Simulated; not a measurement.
`N=C(O)[SiH2][SeH]` + `[Cl][InH2]` → `[Cl][InH][SeH]` + `N=C(O)[SiH3]`  (formal exchange of groups at the Se–Si bond)

Isolated molecules relaxed with PBE0-D4/def2-TZVP; ΔE leaves out vibrations. CCSD(T)/CBS adds triple-zeta CCSD(T) − MP2 to the extrapolated MP2 energy (def2 sets, frozen cores). Functionals use def2-TZVPP. B3LYP here is the variant with VWN-RPA as its local correlation; programs differ in this. Elements past krypton have def2 core potentials. For In, Se outer-core shells are correlated without core-valence functions, which leaves a few kJ/mol of doubt a bond. Scalar relativity is left out up to krypton. One conformer a species, not always the lowest.

`N=C(O)[SiH2][SeH]`:

Z-matrix (Å, degrees):
```
Si
Se 1 2.274
C 1 1.898 2 110.0
H 1 1.478 2 111.9 3 -119.4
H 1 1.482 2 105.0 3 118.8
H 2 1.470 1 92.2 3 65.7
O 3 1.352 1 114.1 2 79.8
N 3 1.264 1 118.2 2 -98.2
H 7 0.967 3 109.8 1 -176.1
H 8 1.024 3 113.5 1 177.5
```

`[Cl][InH2]`:

```xyz
4

Cl    0.685   -1.474    1.302
In   -0.086    0.184   -0.163
H     0.622    0.067   -1.709
H    -1.222    1.223    0.570
```

`[Cl][InH][SeH]`:

Z-matrix (Å, degrees):
```
In
Cl 1 2.330
Se 1 2.485 2 110.9
H 1 1.702 2 119.0 3 180.0
H 3 1.470 1 91.8 2 180.0
```

`N=C(O)[SiH3]`:

Z-matrix (Å, degrees):
```
Si
C 1 1.901
H 1 1.483 2 109.8
H 1 1.483 2 109.9 3 120.8
H 1 1.484 2 106.7 3 -119.5
O 2 1.347 1 112.8 3 -61.0
N 2 1.265 1 127.8 3 118.9
H 6 0.970 2 106.7 1 179.9
H 7 1.015 2 111.9 1 0.1
```

| level | ΔE (eV) |
| --- | --- |
| r2SCAN | -0.68 |
| B3LYP | -0.73 |

Q: What does CCSD(T)/CBS give? (Best estimate.)

A: the program gave: -0.72 eV. The listed levels differ from it by 0.04, -0.01 eV.

Largest T1 diagnostic among the species: 0.014.

In def2-TZVPP, CCSD(T) changes the Hartree–Fock value by +0.08 eV (the triples alone add +0.00 eV) and MP2 changes it by +0.07 eV. The D4 term adds +0.04 eV with B3LYP and +0.02 eV with PBE0; it sums over pairs of atoms, weighted by their polarisabilities, and B3LYP, whose exchange is more repulsive, gets the larger term.

CCSD(T)/CBS has its own doubt, a few kJ/mol and more with outer-core shells, so smaller differences from it don't rank the levels.

Wall-clock times of runs on species here (4 to 10 atoms): PBE0-D4/def2-TZVPP single point (4 runs), 0.8 to 4.3 s each; PBE0-D4/def2-TZVP relaxation (4 runs), 4 to 83 s each; CCSD(T)/def2-TZVPP single point (4 runs), 2 s to 4.8 min each; PBE0-D4/def2-TZVP vibrational analysis (3 runs), 5.5 to 99 s each. They ran on 2 to 4 threads of Arm Neoverse V1 or Intel Xeon 6975P-C (where recorded). Some hosts were shared with other jobs. The program was a development build.
